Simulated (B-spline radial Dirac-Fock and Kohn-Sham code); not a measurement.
X-ray scattering factor of Zn²⁺

System: Zn²⁺, configuration [Ar] 3d10, inside a Watson sphere of charge -2 and radius 3 Å (a model of the Madelung potential; inside it an electron's potential energy is raised by 9.6 eV).

The computed values come from a B-spline atomic structure program: Dirac-Fock orbitals of the configuration average with a finite nucleus. f₀ is the Fourier transform of the spherical electron density, S the Waller-Hartree incoherent function, and s = sin θ/λ. The electron scattering factor follows from the Mott-Bethe formula f_e = 0.023934 Å⁻¹·(Z − f₀)/s².

| s (Å⁻¹) | f₀ | S | f_e (Å) |
| --- | --- | --- | --- |
| 0 | 28.000 | 0.000 | – |
| 0.05 | 27.731 | 0.298 | 21.719 |
| 0.06 | 27.615 | 0.426 | 15.857 |
| 0.08 | 27.323 | 0.740 | 10.011 |
| 0.09 | 27.149 | 0.925 | 8.423 |
| 0.11 | 26.749 | 1.340 | 6.430 |
| 0.13 | 26.286 | 1.806 | 5.260 |
| 0.16 | 25.488 | 2.575 | 4.219 |
| 0.19 | 24.591 | 3.393 | 3.586 |
| 0.22 | 23.622 | 4.229 | 3.154 |
| 0.27 | 21.915 | 5.608 | 2.655 |
| 0.32 | 20.175 | 6.924 | 2.296 |
| 0.39 | 17.824 | 8.636 | 1.916 |
| 0.46 | 15.683 | 10.207 | 1.619 |
| 0.56 | 13.098 | 12.233 | 1.290 |
| 0.67 | 10.914 | 14.184 | 1.018 |
| 0.8 | 9.096 | 16.118 | 0.782 |
| 0.96 | 7.673 | 17.988 | 0.580 |
| 1.15 | 6.656 | 19.631 | 0.422 |
| 1.38 | 5.838 | 21.083 | 0.304 |
| 1.66 | 5.005 | 22.410 | 0.217 |
| 1.98 | 4.112 | 23.571 | 0.158 |
| 2.38 | 3.148 | 24.629 | 0.113 |

f₀ starts at the number of electrons, 28, and has fallen to half at s ≈ 0.53 Å⁻¹. The sum of ⟨r²⟩ over the electrons is 14.73 bohr². For an ion f_e diverges as s goes to zero, because of the net charge.
